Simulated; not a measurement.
Reactions of Cl3HSSi (`S[Si](Cl)(Cl)Cl`).

Computed with an electronic-structure code on PBE0-D4/def2-TZVP structures; ΔE is electronic, products minus reactants. CBS: MP2 limit from def2 TZ/QZ plus the TZ coupled-cluster correction, frozen cores. This one scheme is used for every species, atoms too. Open shells (•) are unrestricted, without spin–orbit coupling. Spin–orbit coupling would lower the free atoms: a little for Cl. Elements past krypton have def2 core potentials. Bonds to Br, I, Te are less sure, by a few kJ/mol each and by 10 to 20 or more in all where they break to atoms, as the def2 sets lack core-valence functions. Scalar relativity is left out up to krypton. One conformer a species, not always the lowest.

```tsv
reaction	CCSD(T)/CBS(def2) (kcal/mol)
`S[Si](Cl)(Cl)Cl` + H₂Te → `Cl[Si](Cl)(Cl)[TeH]` + H₂S	-0.3
`S[Si](Cl)(Cl)Cl` + CH₃OH → `CO[Si](S)(Cl)Cl` + HCl	?
`S[Si](Cl)(Cl)Cl` + HBr → `Cl[Si](Cl)(Cl)Br` + H₂S	-6.8
`S[Si](Cl)(Cl)Cl` + `OB(O)O` → `OB(O)O[Si](Cl)(Cl)Cl` + H₂S	-11.9
`S[Si](Cl)(Cl)Cl` → `[SH]`• + `Cl[Si](Cl)Cl`•	93.2
`S[Si](Cl)(Cl)Cl` + `[SiH3]`• → `[S][Si](Cl)(Cl)Cl`• + SiH₄	-1.3
`S[Si](Cl)(Cl)Cl` → H• + `[S][Si](Cl)(Cl)Cl`•	?
`S[Si](Cl)(Cl)Cl` + HI → `Cl[Si](Cl)(Cl)I` + H₂S	?
`S[Si](Cl)(Cl)Cl` + CH₄ → `C[Si](S)(Cl)Cl` + HCl	19.9
`S[Si](Cl)(Cl)Cl` + Cl• → `[S][Si](Cl)(Cl)Cl`• + HCl	-11.7
```

Fill in the missing values. (An estimate is asked.)

The calculation gave: `S[Si](Cl)(Cl)Cl` + CH₃OH → `CO[Si](S)(Cl)Cl` + HCl: -4.7 kcal/mol; `S[Si](Cl)(Cl)Cl` → H• + `[S][Si](Cl)(Cl)Cl`•: +96.0 kcal/mol; `S[Si](Cl)(Cl)Cl` + HI → `Cl[Si](Cl)(Cl)I` + H₂S: -4.7 kcal/mol.

Largest T1 diagnostic: 0.015, for `[SiH3]`•.

Wall-clock times of runs on species here (2 to 10 atoms): PBE0-D4/def2-TZVP relaxation (20 runs), 0.6 to 42 s each on 2 to 4 threads, plus one NVIDIA H100 GPU for 2 of the runs; PBE0-D4/def2-TZVP vibrational analysis (17 runs), 1.5 s to 2.3 min each on 2 to 4 threads. They ran on various AMD EPYC and Arm Neoverse processors (where recorded). Some hosts and some GPUs were shared, so the times are rough. The program was a development build.
